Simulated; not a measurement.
Nudged elastic band run: C2H7ClMg

Input:

```yaml
crystal:
  periodic: [false, false, false]
  atoms:
    - { symbol: Mg, position_ang: [-0.786272, 1.243291, 0.128021] }
    - { symbol: C, position_ang: [1.649895, -0.727109, 0.891011] }
    - { symbol: C, position_ang: [-1.717483, 0.091936, -1.336989] }
    - { symbol: H, position_ang: [1.502729, 0.255662, 1.366038] }
    - { symbol: Cl, position_ang: [-0.051165, 2.709196, 1.627809] }
    - { symbol: H, position_ang: [0.894276, -0.923602, 0.113288] }
    - { symbol: H, position_ang: [1.57717, -1.509362, 1.657981] }
    - { symbol: H, position_ang: [2.645108, -0.752855, 0.427739] }
    - { symbol: H, position_ang: [-1.776123, 0.634475, -2.296256] }
    - { symbol: H, position_ang: [-1.187069, -0.856142, -1.530245] }
    - { symbol: H, position_ang: [-2.751165, -0.16539, -1.048396] }
basis:
  gaussian: { orbitals: def2-SVP }
hamiltonian:
  xc: pbe0
neb:
  order_check: false
  images: 9
  f_tol: 0.03
  max_iterations: 60
  final_atoms:
    - { symbol: Mg, position_ang: [-0.71756793, 1.20527967, 0.18744455] }
    - { symbol: C, position_ang: [1.59799468, -0.64214613, 0.76476329] }
    - { symbol: C, position_ang: [-1.68841325, -0.00047055, -1.20517711] }
    - { symbol: H, position_ang: [1.57715947, 0.31207878, 1.31380574] }
    - { symbol: Cl, position_ang: [0.01164381, 2.75009336, 1.61260211] }
    - { symbol: H, position_ang: [1.67804841, -0.47122697, -0.31911926] }
    - { symbol: H, position_ang: [0.70222713, -1.24305943, 0.98292069] }
    - { symbol: H, position_ang: [2.48136025, -1.2042453, 1.09530035] }
    - { symbol: H, position_ang: [-1.92823407, 0.5552136, -2.12765372] }
    - { symbol: H, position_ang: [-1.07383408, -0.86862859, -1.49635371] }
    - { symbol: H, position_ang: [-2.64048342, -0.39278845, -0.80853194] }
  initial_path:
    images:
      - { positions_ang: [[-0.786272, 1.243291, 0.128021], [1.649895, -0.727109, 0.891011], [-1.717483, 0.091936, -1.336989], [1.502729, 0.255662, 1.366038], [-0.051165, 2.709196, 1.627809], [0.894276, -0.923602, 0.113288], [1.57717, -1.509362, 1.657981], [2.645108, -0.752855, 0.427739], [-1.776123, 0.634475, -2.296256], [-1.187069, -0.856142, -1.530245], [-2.751165, -0.16539, -1.048396]] }
      - { positions_ang: [[-0.72639096, 1.05925756, 0.10254616], [1.65845438, -0.69022775, 0.90129049], [-1.76892073, 0.07017223, -1.35584464], [1.46716869, 0.35324904, 1.35430929], [0.09031781, 2.63565494, 1.6290121], [1.07998146, -0.87238497, 0.06294552], [1.46627521, -1.4681098, 1.59765255], [2.64839064, -0.73251835, 0.62487406], [-1.8295305, 0.67527579, -2.25683826], [-1.29573512, -0.86437305, -1.62775089], [-2.79010987, -0.16589565, -1.0321954]] }
      - { positions_ang: [[-0.66650993, 0.87522412, 0.07707131], [1.66701375, -0.65334649, 0.91156999], [-1.82035845, 0.04840847, -1.37470027], [1.43160838, 0.45083609, 1.34258059], [0.23180061, 2.56211388, 1.63021521], [1.26568693, -0.82116794, 0.01260305], [1.35538042, -1.42685761, 1.5373241], [2.65167327, -0.7121817, 0.82200913], [-1.882938, 0.71607658, -2.21742052], [-1.40440124, -0.8726041, -1.72525677], [-2.82905474, -0.16640131, -1.0159948]] }
      - { positions_ang: [[-0.60662889, 0.69119068, 0.05159647], [1.67557313, -0.61646524, 0.92184948], [-1.87179618, 0.0266447, -1.39355591], [1.39604807, 0.54842313, 1.33085188], [0.37328342, 2.48857283, 1.63141831], [1.45139239, -0.7699509, -0.03773943], [1.24448562, -1.38560541, 1.47699565], [2.65495591, -0.69184505, 1.01914419], [-1.9363455, 0.75687736, -2.17800278], [-1.51306736, -0.88083515, -1.82276266], [-2.8679996, -0.16690696, -0.9997942]] }
      - { positions_ang: [[-0.54674785, 0.50715724, 0.02612162], [1.6841325, -0.57958398, 0.93212897], [-1.9232339, 0.00488094, -1.41241154], [1.36048777, 0.64601018, 1.31912317], [0.51476623, 2.41503177, 1.63262142], [1.63709785, -0.71873387, -0.0880819], [1.13359083, -1.34435321, 1.4166672], [2.65823854, -0.6715084, 1.21627926], [-1.98975301, 0.79767815, -2.13858504], [-1.62173349, -0.8890662, -1.92026855], [-2.90694447, -0.16741261, -0.98359361]] }
      - { positions_ang: [[-0.48686681, 0.3231238, 0.00064678], [1.69269188, -0.54270273, 0.94240846], [-1.97467163, -0.01688283, -1.43126718], [1.32492746, 0.74359722, 1.30739447], [0.65624903, 2.34149071, 1.63382452], [1.82280332, -0.66751684, -0.13842438], [1.02269604, -1.30310101, 1.35633875], [2.66152118, -0.65117175, 1.41341432], [-2.04316051, 0.83847894, -2.0991673], [-1.73039961, -0.89729725, -2.01777443], [-2.94588934, -0.16791826, -0.96739301]] }
      - { positions_ang: [[-0.53300704, 0.49955498, 0.03800633], [1.67375244, -0.56259141, 0.90687943], [-1.91741995, -0.01360037, -1.38604917], [1.37537386, 0.65729354, 1.30867672], [0.52732799, 2.42321124, 1.62958004], [1.79385233, -0.62825886, -0.17456335], [0.95860226, -1.2910927, 1.28165514], [2.62548899, -0.76178646, 1.34979153], [-2.02017522, 0.78182587, -2.10486458], [-1.5990865, -0.89156352, -1.91349029], [-2.88480816, -0.2128923, -0.93562079]] }
      - { positions_ang: [[-0.57914726, 0.67598615, 0.07536589], [1.654813, -0.58248009, 0.87135039], [-1.86016828, -0.01031791, -1.34083115], [1.42582026, 0.57098985, 1.30995898], [0.39840694, 2.50493177, 1.62533556], [1.76490135, -0.58900089, -0.21070233], [0.89450848, -1.27908438, 1.20697153], [2.58945681, -0.87240117, 1.28616873], [-1.99718993, 0.7251728, -2.11056187], [-1.46777339, -0.88582979, -1.80920614], [-2.82372697, -0.25786634, -0.90384858]] }
      - { positions_ang: [[-0.62528748, 0.85241732, 0.11272544], [1.63587356, -0.60236877, 0.83582136], [-1.8029166, -0.00703546, -1.29561314], [1.47626667, 0.48468616, 1.31124123], [0.2694859, 2.5866523, 1.62109107], [1.73595037, -0.54974292, -0.24684131], [0.83041469, -1.26707606, 1.13228791], [2.55342462, -0.98301588, 1.22254594], [-1.97420465, 0.66851974, -2.11625915], [-1.33646029, -0.88009606, -1.704922], [-2.76264579, -0.30284037, -0.87207636]] }
      - { positions_ang: [[-0.67142771, 1.02884849, 0.150085], [1.61693412, -0.62225745, 0.80029232], [-1.74566493, -0.003753, -1.25039513], [1.52671307, 0.39838247, 1.31252348], [0.14056485, 2.66837283, 1.61684659], [1.70699939, -0.51048494, -0.28298028], [0.76632091, -1.25506775, 1.0576043], [2.51739243, -1.09363059, 1.15892315], [-1.95121936, 0.61186667, -2.12195644], [-1.20514718, -0.87436232, -1.60063786], [-2.7015646, -0.34781441, -0.84030415]] }
      - { positions_ang: [[-0.71756793, 1.20527967, 0.18744455], [1.59799468, -0.64214613, 0.76476329], [-1.68841325, -0.00047055, -1.20517711], [1.57715947, 0.31207878, 1.31380574], [0.01164381, 2.75009336, 1.61260211], [1.67804841, -0.47122697, -0.31911926], [0.70222713, -1.24305943, 0.98292069], [2.48136025, -1.2042453, 1.09530035], [-1.92823407, 0.5552136, -2.12765372], [-1.07383408, -0.86862859, -1.49635371], [-2.64048342, -0.39278845, -0.80853194]] }
```

Command:

```bash
$ dft run input.yaml --threads 2 --pin off --max-ram 3072MiB --backend cpu --events-out ev --progress --plain --runs-dir out
```

Output, in part (warnings, iteration lines, the closing report on the highest movable image, with atoms numbered from 0):

```
NEB end point (image 0): max|allowed force component| = 1.858e-2 eV/Å (the criterion of neb.relax_end_points is 1.000e-2)
NEB end point (image 10): max|allowed force component| = 1.354e-2 eV/Å (the criterion of neb.relax_end_points is 1.000e-2)
NEB iter   1: max|band force component| = 5.277e0 eV/Å  barrier→ = 1.9869 eV  barrier← = 1.9952 eV  Δτ_max = 0.2000 Å  (279 SCF iters)
NEB iter   2: max|band force component| = 2.632e0 eV/Å  barrier→ = 1.1329 eV  barrier← = 1.1411 eV  Δτ_max = 0.1977 Å  (253 SCF iters)
NEB iter   3: max|band force component| = 1.988e0 eV/Å  barrier→ = 0.5378 eV  barrier← = 0.5460 eV  Δτ_max = 0.1989 Å  (251 SCF iters)
NEB iter   4: max|band force component| = 6.313e-1 eV/Å  barrier→ = 0.2454 eV  barrier← = 0.2536 eV  Δτ_max = 0.1975 Å  (251 SCF iters)
NEB iter   5: max|band force component| = 6.213e-1 eV/Å  barrier→ = 0.0992 eV  barrier← = 0.1074 eV  Δτ_max = 0.0987 Å  (248 SCF iters)
NEB iter   6: max|band force component| = 6.664e-1 eV/Å  barrier→ = 0.0847 eV  barrier← = 0.0929 eV  Δτ_max = 0.1932 Å  (253 SCF iters)
NEB iter   7: max|band force component| = 1.147e0 eV/Å  barrier→ = 0.0779 eV  barrier← = 0.0862 eV  Δτ_max = 0.1995 Å  (248 SCF iters)
NEB iter   8: max|band force component| = 4.902e-1 eV/Å  barrier→ = 0.0421 eV  barrier← = 0.0503 eV  CI = image 5  Δτ_max = 0.1446 Å  (245 SCF iters)
NEB iter   9: max|band force component| = 2.669e-1 eV/Å  barrier→ = 0.0045 eV  barrier← = 0.0128 eV  CI = image 5  Δτ_max = 0.1634 Å  (242 SCF iters)
NEB iter  10: max|band force component| = 6.982e-1 eV/Å  barrier→ = 0.0298 eV  barrier← = 0.0380 eV  CI = image 6  Δτ_max = 0.0823 Å  (250 SCF iters)
NEB iter  11: max|band force component| = 6.042e-1 eV/Å  barrier→ = 0.0256 eV  barrier← = 0.0338 eV  CI = image 6  Δτ_max = 0.1639 Å  (244 SCF iters)
NEB iter  12: max|band force component| = 4.869e-1 eV/Å  barrier→ = 0.0147 eV  barrier← = 0.0229 eV  CI = image 6  Δτ_max = 0.1000 Å  (239 SCF iters)
NEB iter  13: max|band force component| = 3.993e-1 eV/Å  barrier→ = -0.0002 eV  barrier← = 0.0080 eV  CI = image 1  Δτ_max = 0.1990 Å  (230 SCF iters)
NEB iter  14: max|band force component| = 1.056e-1 eV/Å  barrier→ = -0.0002 eV  barrier← = 0.0080 eV  CI = image 1  Δτ_max = 0.0937 Å  (238 SCF iters)
NEB iter  15: max|band force component| = 4.481e-2 eV/Å  barrier→ = -0.0002 eV  barrier← = 0.0080 eV  CI = image 1  Δτ_max = 0.0511 Å  (242 SCF iters)
NEB iter  16: max|band force component| = 1.911e-2 eV/Å  barrier→ = -0.0002 eV  barrier← = 0.0080 eV  CI = image 1  Δτ_max = 0.0000 Å  (466 SCF iters)
Total energy: -20140.20471207 eV, -740.1388716474 hartree
Atom 0 at    -0.780964     1.228465     0.149456 Å, force    -0.000178    -0.000360     0.000174 eV/Å
Atom 1 at     1.645429    -0.710563     0.865509 Å, force    -0.000725     0.000828     0.002369 eV/Å
Atom 2 at    -1.712131     0.076823    -1.314768 Å, force     0.000299     0.000453     0.000482 eV/Å
Atom 3 at     1.528647     0.285380     1.320590 Å, force     0.000318    -0.000366    -0.001194 eV/Å
Atom 4 at    -0.060795     2.704354     1.647334 Å, force    -0.000139     0.000198     0.000087 eV/Å
Atom 5 at     0.972712    -0.853191     0.004933 Å, force     0.000997    -0.000063    -0.000680 eV/Å
Atom 6 at     1.425211    -1.478708     1.618335 Å, force    -0.000101    -0.000393    -0.001045 eV/Å
Atom 7 at     2.680661    -0.818914     0.516709 Å, force    -0.000158    -0.000005    -0.000127 eV/Å
Atom 8 at    -1.750382     0.609366    -2.280297 Å, force     0.000205    -0.000719    -0.000104 eV/Å
Atom 9 at    -1.195808    -0.881401    -1.491918 Å, force    -0.000728     0.000289     0.000393 eV/Å
Atom 10 at    -2.752680    -0.161512    -1.035881 Å, force     0.000210     0.000137    -0.000354 eV/Å
Dipole moment:     0.030616    -0.424024    -0.241880 e Å
```

The forces met the threshold. The highest image is an end point: on this band no image between the ends rises above it.

Final band:

```csv
image,path coordinate (Å),energy (kcal/mol)
0,0.00,0.0
1,0.27,0.0
2,0.48,0.0
3,0.69,0.0
4,0.90,-0.1
5,1.11,-0.1
6,1.32,-0.1
7,1.53,-0.2
8,1.74,-0.2
9,1.95,-0.2
10,2.16,-0.2
```

The run took 3 min on 2 threads of Intel(R) Xeon(R) 6975P-C (Granite Rapids), on a shared host, peak memory 0.21 GiB.
